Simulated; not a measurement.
`BOCCS` + `CCCCCCCC` → `CCCCCCCCCCS` + `BO`  (formal exchange of groups at a C–O bond)

Isolated molecules relaxed with PBE0-D4/def2-TZVP; ΔE leaves out vibrations. CCSD(T)/CBS is the MP2 limit (def2-TZVPP, def2-QZVPP) plus CCSD(T) − MP2 in def2-TZVPP, frozen cores. This one scheme is used for every species. Functionals use def2-TZVPP. B3LYP here is the variant with VWN-RPA as its local correlation; programs differ in this. HSE06 is defined as in plane-wave codes. One conformer a species, not always the lowest.

```
             level  ΔE (kcal/mol)  difference from CCSD(T)/CBS
       LDA (SPW92)           -7.5                          1.3
           BLYP-D4           -6.0                          2.8
          B3LYP-D4           -6.6                          2.2
        r2SCANh-D4           -7.5                          1.3
          HSE06-D4           -8.0                          0.8
            B2PLYP           -6.7                          2.1
            r2SCAN           -6.8                          2.0
              PBE0           -7.3                          1.5
             B3LYP           -5.3                          3.5
           r2SCANh           -7.1                          1.7
             HSE06           -7.3                          1.5
         CAM-B3LYP           -5.6                          3.2
SCS-MP2/def2-TZVPP           -8.4                          0.4
     HF/def2-QZVPP           -5.1                          3.7
SCS-MP2/def2-QZVPP           -8.6                          0.2
     MP2/CBS(def2)          -10.2                         -1.4
       CCSD(T)/CBS           -8.8                            0
```

Largest T1 diagnostic among the species: 0.014.

The D4 term adds −1.3 kcal/mol with B3LYP and −0.8 kcal/mol with PBE0; it sums over pairs of atoms, weighted by their polarisabilities, and B3LYP, whose exchange is more repulsive, gets the larger term. Leaving LDA and LC-ωPBE aside and taking each functional with its dispersion term where it has one, the values, not all of them listed here, spread over 2.6 kcal/mol, from PBE-QIDH to BLYP-D4. LDA lies −1.1 kcal/mol from PBE without D4. From PBE to PBE0 (25 % exact exchange), in def2-TZVPP and without D4, ΔE moves by −0.8 kcal/mol.

CCSD(T)/CBS has its own doubt, a few kJ/mol and more with outer-core shells, so smaller differences from it don't rank the levels.

Wall times of runs on species here (5 to 33 atoms): BLYP-D4/def2-TZVPP single point (4 runs), 0.65 to 3.4 s each on 2 to 11 threads, plus one NVIDIA H100 GPU for 2 of the runs; B3LYP-D4/def2-TZVPP single point (4 runs), 0.85 to 8.5 s each on 2 to 11 threads, plus one NVIDIA H100 GPU for 2 of the runs; PBE0-D4/def2-TZVP relaxation (4 runs), 3.9 to 38 s each on 2 to 11 threads, plus one NVIDIA H100 GPU for 2 of the runs; PBE0-D4/def2-TZVP vibrational analysis (2 runs), 13 s to 2.9 min each on 2 to 4 threads. They ran on AMD EPYC 7R13 or Arm Neoverse V2 (where recorded). Some hosts and some GPUs were shared, and the program was a development build.
